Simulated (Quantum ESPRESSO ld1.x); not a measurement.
Values are calculated unless marked as measured or tabulated.
Md VI, 96 electrons, occupied as [Xe] 4f14 5d10 5f(up 6, down 6) 6p6 6s(up 0, down 0) (spins set by hand, not the high-spin state).

Code: ld1.x of Quantum ESPRESSO 7.5. Model: scalar-relativistic Kohn-Sham, LDA (Slater exchange, Perdew-Wang correlation), spin-polarised, spherical densities, point nucleus.

Energy parts (hartree):
total: -35627.086
kinetic: 44041.842
electron-nucleus: -91976.908
Hartree: 12850.077
exchange-correlation: -542.097

Orbitals (lengths in bohr, moments of r in powers of bohr; <r^-3> diverges for s and p1/2; r(max) is where P^2 peaks; r(90%) holds 90 % of the orbital's charge):
| orbital | occ. | eigenvalue (hartree) | r(90%) | <r^-3> | <r> | r(max) |
|---|---|---|---|---|---|---|
| 1s | 2 | -5389.4056 | 0.0221 | - | 0.01177 | 0.006747 |
| 2s | 2 | -1047.6266 | 0.0776 | - | 0.04941 | 0.04145 |
| 2p | 6 | -836.2857 | 0.0780 | 71520 | 0.04752 | 0.03661 |
| 3s | 2 | -273.8144 | 0.188 | - | 0.1279 | 0.1183 |
| 3p | 6 | -216.4679 | 0.202 | 18010 | 0.1347 | 0.1237 |
| 3d | 10 | -174.2650 | 0.190 | 1816 | 0.1231 | 0.1016 |
| 4s | 2 | -75.0794 | 0.392 | - | 0.2745 | 0.2623 |
| 4p | 6 | -56.4542 | 0.433 | 4974 | 0.3005 | 0.2856 |
| 4d | 10 | -40.3842 | 0.457 | 465.3 | 0.3104 | 0.2880 |
| 4f | 14 | -24.2223 | 0.459 | 107.7 | 0.2996 | 0.2456 |
| 5s | 2 | -19.1681 | 0.781 | - | 0.5546 | 0.5320 |
| 5p | 6 | -13.1583 | 0.896 | 1306 | 0.6313 | 0.5979 |
| 5d | 10 | -7.6124 | 1.05 | 103.1 | 0.7266 | 0.6656 |
| 6s | 0 | -4.5756 | 1.68 | - | 1.189 | 1.102 |
| 6p | 6 | -3.0848 | 2.07 | 230.6 | 1.453 | 1.323 |
| 5f | 12 | -2.5348 | 1.53 | 13.80 | 0.9857 | 0.7952 |

The highest occupied level is 5f at -68.974 eV. The configuration is held as typed, so some empty levels lie below it. Summed over all electrons, <r^2> = 41.00 bohr^2, which gives a Langevin (diamagnetic) susceptibility term of -32.5 x 10^-6 cm^3/mol.

Timing: the calculation behind this needed 2.5 s on one thread (processor not recorded).
